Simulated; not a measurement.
All-electron atom: Ds XII in [Rn] 5f13.

All-electron calculation, non-relativistic Kohn-Sham, PBE, spin-polarised, spherical densities, point nucleus; open shells are filled with parallel spins first (spin-orbit coupling, left out, can overturn this in heavy ions); relativity is left out, which matters for an element this heavy. Program: a radial shooting solver on a logarithmic mesh with Libxc functionals.

Energy parts (hartree):
| part | energy |
|---|---|
| total | -39197.6123 |
| kinetic | 39191.4615 |
| electron-nucleus | -92289.4400 |
| Hartree | 14476.8667 |
| exchange-correlation | -576.5006 |

Orbitals (lengths in bohr, moments of r in powers of bohr):
1s down: occ. 1; eigenvalue (hartree) -5356.989; <r^4> 1.594e-07; <r^2> 0.0002518
1s up: occ. 1; eigenvalue (hartree) -5356.989; <r^4> 1.594e-07; <r^2> 0.0002518
2s up: occ. 1; eigenvalue (hartree) -969.0114; <r^4> 0.00002423; <r^2> 0.003815
2s down: occ. 1; eigenvalue (hartree) -969.0100; <r^4> 0.00002423; <r^2> 0.003815
2p up: occ. 3; eigenvalue (hartree) -943.2385; <r^4> 0.00001487; <r^2> 0.002788
2p down: occ. 3; eigenvalue (hartree) -943.2377; <r^4> 0.00001487; <r^2> 0.002788
3s up: occ. 1; eigenvalue (hartree) -264.1409; <r^4> 0.0007372; <r^2> 0.02237
3s down: occ. 1; eigenvalue (hartree) -264.1276; <r^4> 0.0007372; <r^2> 0.02237
3p up: occ. 3; eigenvalue (hartree) -251.0253; <r^4> 0.0006280; <r^2> 0.02023
3p down: occ. 3; eigenvalue (hartree) -251.0128; <r^4> 0.0006280; <r^2> 0.02023
3d up: occ. 5; eigenvalue (hartree) -226.5070; <r^4> 0.0003862; <r^2> 0.01506
3d down: occ. 5; eigenvalue (hartree) -226.4976; <r^4> 0.0003862; <r^2> 0.01506
4s up: occ. 1; eigenvalue (hartree) -78.25945; <r^4> 0.01252; <r^2> 0.09449
4s down: occ. 1; eigenvalue (hartree) -78.25406; <r^4> 0.01251; <r^2> 0.09448
4p up: occ. 3; eigenvalue (hartree) -71.82428; <r^4> 0.01241; <r^2> 0.09317
4p down: occ. 3; eigenvalue (hartree) -71.81867; <r^4> 0.01240; <r^2> 0.09316
4d up: occ. 5; eigenvalue (hartree) -59.72949; <r^4> 0.01177; <r^2> 0.08864
4d down: occ. 5; eigenvalue (hartree) -59.72311; <r^4> 0.01177; <r^2> 0.08863
4f up: occ. 7; eigenvalue (hartree) -42.69742; <r^4> 0.009576; <r^2> 0.07581
4f down: occ. 7; eigenvalue (hartree) -42.68752; <r^4> 0.009572; <r^2> 0.07580
5s up: occ. 1; eigenvalue (hartree) -23.53108; <r^4> 0.1785; <r^2> 0.3598
5s down: occ. 1; eigenvalue (hartree) -23.49796; <r^4> 0.1785; <r^2> 0.3598
5p up: occ. 3; eigenvalue (hartree) -20.73309; <r^4> 0.2006; <r^2> 0.3788
5p down: occ. 3; eigenvalue (hartree) -20.69988; <r^4> 0.2006; <r^2> 0.3788
5d up: occ. 5; eigenvalue (hartree) -15.65382; <r^4> 0.2630; <r^2> 0.4262
5d down: occ. 5; eigenvalue (hartree) -15.62069; <r^4> 0.2633; <r^2> 0.4263
5f up: occ. 7; eigenvalue (hartree) -9.17177; <r^4> 0.4984; <r^2> 0.5604
5f down: occ. 6; eigenvalue (hartree) -9.14029; <r^4> 0.5007; <r^2> 0.5614
6s up: occ. 1; eigenvalue (hartree) -8.46334; <r^4> 2.729; <r^2> 1.420
6s down: occ. 1; eigenvalue (hartree) -8.45010; <r^4> 2.740; <r^2> 1.423
6p up: occ. 3; eigenvalue (hartree) -7.45762; <r^4> 3.453; <r^2> 1.591
6p down: occ. 3; eigenvalue (hartree) -7.44639; <r^4> 3.468; <r^2> 1.594

The highest occupied level is 6p down at -202.63 eV. Summed over all electrons, <r^2> = 29.98 bohr^2, which gives a Langevin (diamagnetic) susceptibility term of -23.7 x 10^-6 cm^3/mol. Spin moment in Bohr magnetons: 1. Virial ratio -V/T = 2.00016.

The calculation behind this took 0.33 s on one thread (processor not recorded).
